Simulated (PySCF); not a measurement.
Species: BMe2(nacnacH), C₅H₁₁BN₂.
Bonds: B1–C2, B1–C6, B1–N10, B1–N14, N10–C11, C11–C12, C12–C13, C13–N14. Hydrogens: H3, H4, H5 on C2; H7, H8, H9 on C6; H15 on N10; H16 on C11; H17 on C12; H18 on C13; H19 on N14.

The closed-shell ground state was solved at several levels (PySCF, density fitting, gas phase, non-relativistic). The structure is a single PBE0-D3(BJ)/def2-SVP conformer in the gas phase; no vibrational or solvent corrections.

| level | basis functions | HOMO (eV) | LUMO (eV) | gap (eV) | dipole (D) |
| --- | --- | --- | --- | --- | --- |
| B3LYP/pcJ-1 | 326 | -5.46 | -1.39 | 4.07 | 2.71 |
| KT2/pcSseg-1 | 191 | -4.67 | -2.09 | 2.58 | 2.53 |
| CAM-B3LYP/def2-SVPD | 248 | -6.93 | -0.20 | 6.73 | 2.63 |

Task: Estimate the row for PBE0/pcSseg-1, a basis of 191 functions; the other rows only guide the guess.

Result: HOMO -5.65 eV, LUMO -1.21 eV, gap 4.44 eV, dipole 2.64 D.

Task: Over all these levels, which gives the widest orbital gap and which the narrowest?

Result: CAM-B3LYP/def2-SVPD (range-separated hybrid) has the widest, 6.73 eV, and KT2/pcSseg-1 (GGA) the narrowest, 2.58 eV. Functional and basis both differ between the two, so the spread mixes both effects.

Task: How far do the dipole and the HOMO energy spread over the levels?

Result: The dipole runs from 2.53 to 2.71 D (mean 2.63 D) and the HOMO from -6.93 to -4.67 eV.

Wall times with 19 atoms in the input: KT2/pcSseg-1 NMR shielding, 36 s; PBE0/pcSseg-1 NMR shielding, 36 s; TDDFT CAM-B3LYP/def2-SVPD, 73 s; B3LYP/pcJ-1 indirect spin-spin coupling, 2.3 min. They ran on one thread of Arm Neoverse V2. Each time covers all that its run computed. The hosts were shared with other jobs.
